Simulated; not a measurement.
Species: Mc. Configuration: [Rn] 5f14 6d10 7s2 7p3 (a chosen configuration; the ground configuration is not known). Calculated with a radial shooting solver on a logarithmic mesh with Libxc functionals: Dirac Kohn-Sham, PBE, spin-unpolarised, spherical densities, point nucleus; open shells fill j = l - 1/2 first.

Spin-orbit splittings of the eigenvalues, e(l+1/2) - e(l-1/2), with zeta = 2 splitting/(2l+1) and mean radii in bohr:

| shell | occ. | splitting (eV) | zeta (eV) | <r> j=l-1/2 | <r> j=l+1/2 |
|---|---|---|---|---|---|
| 2p | 6 | 12760 | 8506 | 0.02917 | 0.04326 |
| 3p | 6 | 3104 | 2069 | 0.09337 | 0.1185 |
| 3d | 10 | 505.3 | 202.1 | 0.1008 | 0.1075 |
| 4p | 6 | 892.5 | 595.0 | 0.2129 | 0.2584 |
| 4d | 10 | 138.0 | 55.20 | 0.2495 | 0.2612 |
| 4f | 14 | 40.96 | 11.70 | 0.2401 | 0.2456 |
| 5p | 6 | 260.4 | 173.6 | 0.4347 | 0.5225 |
| 5d | 10 | 35.70 | 14.28 | 0.5491 | 0.5742 |
| 5f | 14 | 7.921 | 2.263 | 0.6505 | 0.6658 |
| 6p | 6 | 58.02 | 38.68 | 0.9134 | 1.138 |
| 6d | 10 | 4.866 | 1.946 | 1.427 | 1.533 |
| 7p | 3 | 4.835 | 3.223 | 2.556 | 3.862 |

Timing: the calculation behind this took 0.33 s on one thread (processor not recorded).
